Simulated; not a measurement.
Reaction (ligand exchange at a B–S bond): `BSBS` + `C[AsH][SiH3]` → `B[As](C)[SiH3]` + `SBS`

Gas-phase electronic energies from the program, PBE0-D4/def2-TZVP geometries. CCSD(T)/CBS adds triple-zeta CCSD(T) − MP2 to the extrapolated MP2 energy (def2 sets, frozen cores). Functionals use def2-TZVPP. B3LYP here is the variant with VWN-RPA as its local correlation; programs differ in this. For As outer-core shells are correlated without core-valence functions, which leaves a few kJ/mol of doubt a bond. Scalar relativity is left out up to krypton. Each species was taken in one conformer, which may not be the lowest. Close contacts that the SMILES don't draw, and that count in the energies: H···B 1.36 Å in `B[As](C)[SiH3]`.

(1) Is it downhill or uphill in electronic energy at CCSD(T)/CBS, and by how much? (Best estimate.)

(2) What do these levels give: r2SCAN-D4, B3LYP-D4, ωB97M-V, PBE, MP2/def2-TZVPP, CCSD(T)/def2-TZVPP? (Estimate.)

Largest T1 diagnostic among the species: 0.015.

## Answers

(1) Computed: Uphill: ΔE = +34.6 kJ/mol.

(2) Computed: r2SCAN-D4 21.8, B3LYP-D4 45.4, ωB97M-V 34.8, PBE 15.3, MP2/def2-TZVPP 28.2, CCSD(T)/def2-TZVPP 37.5 kJ/mol.

The D4 term adds −5.3 kJ/mol with B3LYP and −2.6 kJ/mol with PBE0; it sums over pairs of atoms, weighted by their polarisabilities, and B3LYP, whose exchange is more repulsive, gets the larger term. From PBE to PBE0 (25 % exact exchange), in def2-TZVPP and without D4, ΔE moves by +7.7 kJ/mol.

Wall-clock times of runs on species here (6 to 12 atoms): PBE0-D4/def2-TZVPP single point (4 runs), 1.9 to 2.9 s each; B3LYP-D4/def2-TZVPP single point (4 runs), 2.9 to 4.2 s each; PBE0-D4/def2-TZVP relaxation (4 runs), 11 to 22 s each; PBE0-D4/def2-TZVP vibrational analysis (3 runs), 46 to 89 s each. They ran on 2 to 4 threads of various Arm Neoverse and Intel Xeon processors (where recorded). Some hosts were shared, and the program was a development build.
